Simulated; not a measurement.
A set of 12 reactions (ligand exchange), with CCSD(T)/CBS values in kJ/mol:

```tsv
reaction	ΔE
`C[SiH](O)C=O` + HCl → `O=C[SiH](O)Cl` + CH₄	-105.5
`FC[CH](F)[SnH3]` + `C[SiH2]N` → `C[SiH2][NH][SnH3]` + `FCCF`	-42.2
`[F][Zr]([F])([F])[Cl]` + NH₃ → `[NH2][Zr]([F])([F])[F]` + HCl	95.4
`[GeH3][SeH]` + `C=N` → `C=[N][GeH3]` + H₂Se	58.4
`C[O][Al]([CH3])[F]` + H–F → `C[O][Al]([F])[F]` + CH₄	-172.4
`N#CB(F)F` + `CNC` → `CN(C)B(F)F` + `C#N`	-98.0
`C#C[O][Zn][CH3]` + `S[Si](Cl)(Cl)Cl` → `[CH3][Zn][S][Si](Cl)(Cl)Cl` + `C#CO`	-46.1
`COB(F)Cl` + H₂S → `COB(S)Cl` + H–F	67.3
`BBr` + `NC(=O)S` → `BNC(=O)S` + HBr	-38.0
`[SiH3][O][Mg][N]([SiH3])[SiH3]` + HCl → `[SiH3][O][Mg][Cl]` + `[SiH3]N[SiH3]`	-96.8
`C[SiH](O)C=O` + NH₃ → `C[SiH](N)O` + `C=O`	-73.0
`C=[C](C)[AlH][CH3]` + `NC[SiH3]` → `[CH3][AlH][NH]C[SiH3]` + `C=CC`	-97.9
```

Gas-phase electronic energies from the program, PBE0-D4/def2-TZVP geometries. CCSD(T)/CBS is the MP2 limit (def2-TZVPP, def2-QZVPP) plus CCSD(T) − MP2 in def2-TZVPP, frozen cores. This one scheme is used for every species. Functionals use def2-TZVPP. B3LYP here is the variant with VWN-RPA as its local correlation; programs differ in this. Elements past krypton have def2 core potentials. For Br, Ge, Mg, Se, Sn, Zr outer-core shells are correlated without core-valence functions, which leaves a few kJ/mol of doubt a bond. Scalar relativity is left out up to krypton. Each species was taken in one conformer, which may not be the lowest. Close contacts that the SMILES don't draw, and that count in the energies: Cl···Zn 2.90 Å in `[CH3][Zn][S][Si](Cl)(Cl)Cl`.

Question: Give the mean, mean absolute and largest difference (level minus CCSD(T)/CBS, kJ/mol) for: PBE0-D4, B3LYP-D4, ωB97M-V, PBE, r2SCAN, PBE0, B3LYP, HF/def2-TZVPP, SCS-MP2/def2-TZVPP, CCSD/def2-TZVPP, CCSD(T)/def2-TZVPP, HF/def2-QZVPP, MP2/def2-QZVPP, SCS-MP2/def2-QZVPP. (Estimate.)

Answer: Computed: 
| level | mean | mean absolute | largest |
| --- | --- | --- | --- |
| PBE0-D4 | 2.0 | 4.0 | -9.6 |
| B3LYP-D4 | 0.1 | 4.1 | -10.4 |
| ωB97M-V | 0.4 | 3.1 | -12.3 |
| PBE | 4.8 | 6.3 | 15.2 |
| r2SCAN | 1.2 | 4.8 | -11.7 |
| PBE0 | 2.8 | 5.2 | -14.2 |
| B3LYP | 1.7 | 7.0 | -18.2 |
| HF/def2-TZVPP | -2.1 | 12.8 | -34.4 |
| SCS-MP2/def2-TZVPP | -1.1 | 4.1 | 10.5 |
| CCSD/def2-TZVPP | 0.1 | 3.8 | 10.1 |
| CCSD(T)/def2-TZVPP | 0.5 | 2.3 | 7.8 |
| HF/def2-QZVPP | -2.1 | 13.6 | -33.9 |
| MP2/def2-QZVPP | -1.5 | 2.3 | -6.0 |
| SCS-MP2/def2-QZVPP | -1.4 | 3.5 | -8.1 |

The largest T1 diagnostic in the set is 0.017, for `[F][Zr]([F])([F])[Cl]` (customary mark 0.02).

CCSD(T)/CBS is a level of theory with its own doubt, and the functionals carry their triple-zeta basis error, so these figures describe this set and don't rank the functionals.

Wall-clock times of runs on species here (2 to 15 atoms): PBE0-D4/def2-TZVPP single point (42 runs), 0.15 to 5.5 s each on 2 to 4 threads, plus one NVIDIA H100 GPU for 2 of the runs; wB97M-V/def2-TZVPP single point (42 runs), 0.55 to 23 s each on 2 to 4 threads, plus one NVIDIA H100 GPU for 2 of the runs; MP2/def2-QZVPP single point (26 runs), 4.7 to 32 s each on 2 to 4 threads, plus one NVIDIA H100 GPU for one of the runs; PBE0-D4/def2-TZVP vibrational analysis (38 runs), 1.2 s to 3.2 min each on 2 to 4 threads, plus one NVIDIA H100 GPU for 3 of the runs. They ran on various AMD EPYC, Arm Neoverse and Intel Xeon processors (where recorded). Some hosts and some GPUs were shared, so the times are rough. The program was a development build.
